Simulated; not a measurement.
`CB[SiH2]SC` + `C=O` → `CBC=O` + `CS[SiH3]`  (formal exchange of groups at a B–Si bond)

Gas-phase electronic energies from the program, PBE0-D4/def2-TZVP geometries. CBS: MP2 limit from def2 TZ/QZ plus the TZ coupled-cluster correction, frozen cores. This one scheme is used for every species. Functionals use def2-TZVPP. One conformer a species, not always the lowest.

```json
{"level": "r2SCAN-D4", "ΔE (kcal/mol)": "-4.1", "difference from CCSD(T)/CBS": "-1.0"}
{"level": "B97M-V", "ΔE (kcal/mol)": "-3.3", "difference from CCSD(T)/CBS": "-0.2"}
{"level": "PBE0-D4", "ΔE (kcal/mol)": "-2.6", "difference from CCSD(T)/CBS": "0.5"}
{"level": "r2SCAN0-D4", "ΔE (kcal/mol)": "-3.5", "difference from CCSD(T)/CBS": "-0.4"}
{"level": "BHLYP-D4", "ΔE (kcal/mol)": "-3.8", "difference from CCSD(T)/CBS": "-0.7"}
{"level": "CAM-B3LYP-D4", "ΔE (kcal/mol)": "-4.5", "difference from CCSD(T)/CBS": "-1.4"}
{"level": "PBE-QIDH", "ΔE (kcal/mol)": "-3.3", "difference from CCSD(T)/CBS": "-0.2"}
{"level": "r2SCANh", "ΔE (kcal/mol)": "-4.1", "difference from CCSD(T)/CBS": "-1.0"}
{"level": "r2SCAN0", "ΔE (kcal/mol)": "-3.9", "difference from CCSD(T)/CBS": "-0.8"}
{"level": "LC-ωPBE", "ΔE (kcal/mol)": "-3.7", "difference from CCSD(T)/CBS": "-0.6"}
{"level": "HF/def2-SVP", "ΔE (kcal/mol)": "-5.3", "difference from CCSD(T)/CBS": "-2.2"}
{"level": "MP2/def2-SVP", "ΔE (kcal/mol)": "-3.9", "difference from CCSD(T)/CBS": "-0.8"}
{"level": "CCSD/def2-SVP", "ΔE (kcal/mol)": "-3.3", "difference from CCSD(T)/CBS": "-0.2"}
{"level": "SCS-MP2/def2-TZVPP", "ΔE (kcal/mol)": "-3.9", "difference from CCSD(T)/CBS": "-0.8"}
{"level": "HF/def2-QZVPP", "ΔE (kcal/mol)": "-5.5", "difference from CCSD(T)/CBS": "-2.4"}
{"level": "SCS-MP2/def2-QZVPP", "ΔE (kcal/mol)": "-4.0", "difference from CCSD(T)/CBS": "-0.9"}
{"level": "CCSD(T)/CBS", "ΔE (kcal/mol)": "-3.1", "difference from CCSD(T)/CBS": "0"}
```

Q: What do rigid-rotor, harmonic-oscillator terms from PBE0-D4/def2-TZVP frequencies (298.15 K, 1 bar) make of the CCSD(T)/CBS value? (Estimate.)

A: The calculation gave: ΔZPE = -0.7 kcal/mol, ΔH = -4.2 kcal/mol, ΔS = 8 J/(mol·K), ΔG = -4.8 kcal/mol. Modes under 50 cm⁻¹ make the entropy rough.

Largest T1 diagnostic among the species: 0.016.

In def2-TZVPP, CCSD(T) changes the Hartree–Fock value by +2.4 kcal/mol (the triples alone add +0.2 kcal/mol) and MP2 changes it by +1.8 kcal/mol. The D4 term adds +1.4 kcal/mol with B3LYP and +0.8 kcal/mol with PBE0; it sums over pairs of atoms, weighted by their polarisabilities, and B3LYP, whose exchange is more repulsive, gets the larger term. Leaving LDA and LC-ωPBE aside and taking each functional with its dispersion term where it has one, the values, not all of them listed here, spread over 2.2 kcal/mol, from B2PLYP to PBE0-D4.

B3LYP here is the variant with VWN-RPA as its local correlation; programs differ in this.

CCSD(T)/CBS has its own doubt, a few kJ/mol and more with outer-core shells, so smaller differences from it don't rank the levels.

Wall times of runs on species here (4 to 14 atoms): BHLYP-D4/def2-TZVPP single point (4 runs), 0.35 to 7.5 s each on 2 to 4 threads; CAM-B3LYP-D4/def2-TZVPP single point (4 runs), 0.4 to 8.5 s each on 2 to 4 threads; r2SCAN-D4/def2-TZVPP single point (4 runs), 0.75 to 10 s each on 2 to 4 threads; CCSD(T)/def2-QZVPP single point, 7 s on 2 threads; PBE0-D4/def2-TZVP relaxation (4 runs), 4.1 s to 2.2 min each on 2 to 4 threads; PBE0-D4/def2-TZVP vibrational analysis (4 runs), 4 s to 5.1 min each on 2 to 4 threads. They ran on AMD EPYC 7571 or Arm Neoverse V2 (where recorded). Some hosts were shared, so the times are rough. The program was a development build.
